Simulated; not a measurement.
All-electron atom: neutral meitnerium in [Rn] 5f14 6d7 7s2 (a chosen configuration; the ground configuration is not known). Calculated with a radial shooting solver on a logarithmic mesh with Libxc functionals: scalar-relativistic Kohn-Sham, RPBE, spin-polarised, spherical densities, finite nucleus; open shells are filled with parallel spins first (spin-orbit coupling, left out, can overturn this in heavy ions); Fermi nuclear charge, rms radius 6.02 fm (estimated from 0.836 A^(1/3) + 0.57 fm).

Radial electron density D(r) = 4 pi r^2 rho(r):

```
   r/bohr * D(r) (the largest magnitude, 226, reaches the edge; | marks zero)
 0.001382 |                  *
 0.001888 |                        *
   0.0026 |                              *
 0.003552 |                                    *
 0.004853 |                                        *
  0.00663 |                                        *
 0.009057 |                                     *
  0.01247 |                                  *
  0.01704 |                                     *
  0.02328 |                                               *
   0.0318 |                                                      *
  0.04345 |                                                *
  0.05983 |                                           *
  0.08174 |                                                   *
   0.1117 |                                                  *
   0.1526 |                                    *
   0.2101 |                                         *
    0.287 |                               *
   0.3921 |                *
   0.5357 |                *
   0.7318 |           *
    1.008 |     *
    1.377 |  *
    1.881 | *
     2.57 |*
    3.511 *
    4.835 *
    6.605 *
    9.023 *
```

D(r) has 5 maxima, at r = 0.00569, 0.0326, 0.0944, 0.222, 0.515 bohr, and minima at 0.0129, 0.0579, 0.161, 0.428 bohr, inside which lie 1.78, 10.59, 30.31, 62.85 electrons.

Run time: the run behind this took 0.52 s (wall time) on one thread of Arm Neoverse N1. The host was shared with other jobs.
